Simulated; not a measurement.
Species: Es LXXXVII. Configuration: [Ne] 3s2 3p1 (the NIST ground configuration).

Method: Dirac Kohn-Sham, relativistic LDA (MacDonald-Vosko exchange, VWN5 correlation), spin-unpolarised, spherical densities, finite nucleus; open shells fill j = l - 1/2 first; Fermi nuclear charge, rms radius 5.85 fm (estimated from 0.836 A^(1/3) + 0.57 fm); computed with a radial shooting solver on a logarithmic mesh with Libxc functionals.

Energy parts (eV):
| part | energy |
|---|---|
| total | -629590.95 |
| kinetic | 860760.35 |
| electron-nucleus | -1528557.39 |
| Hartree | 42030.99 |
| exchange-correlation | -3824.90 |

Orbitals (lengths in bohr, moments of r in powers of bohr; <r^-3> diverges for s and p1/2):
| orbital | occ. | eigenvalue (eV) | <r> | <r^4> | <r^-3> | small-component weight |
|---|---|---|---|---|---|---|
| 1s1/2 | 2 | -146399.7 | 0.01227 | 1.337e-07 | - | 1.50e-01 |
| 2s1/2 | 2 | -34954.22 | 0.05004 | 0.00001654 | - | 3.67e-02 |
| 2p1/2 | 2 | -34245.78 | 0.04000 | 9.131e-06 | - | 3.67e-02 |
| 2p3/2 | 4 | -28651.89 | 0.05081 | 0.00001913 | 47170 | 3.04e-02 |
| 3s1/2 | 2 | -14182.52 | 0.1232 | 0.0004574 | - | 1.46e-02 |
| 3p1/2 | 1 | -13929.68 | 0.1141 | 0.0003663 | - | 1.45e-02 |
| 3p3/2 | 0 | -12377.25 | 0.1303 | 0.0005918 | 14570 | 1.28e-02 |

The highest occupied level is 3p1/2 at -13929.7 eV. The electron density at the nucleus is 1.091e+07 e/bohr^3.

The calculation behind this needed 0.05 s of wall time on one thread (processor not recorded).
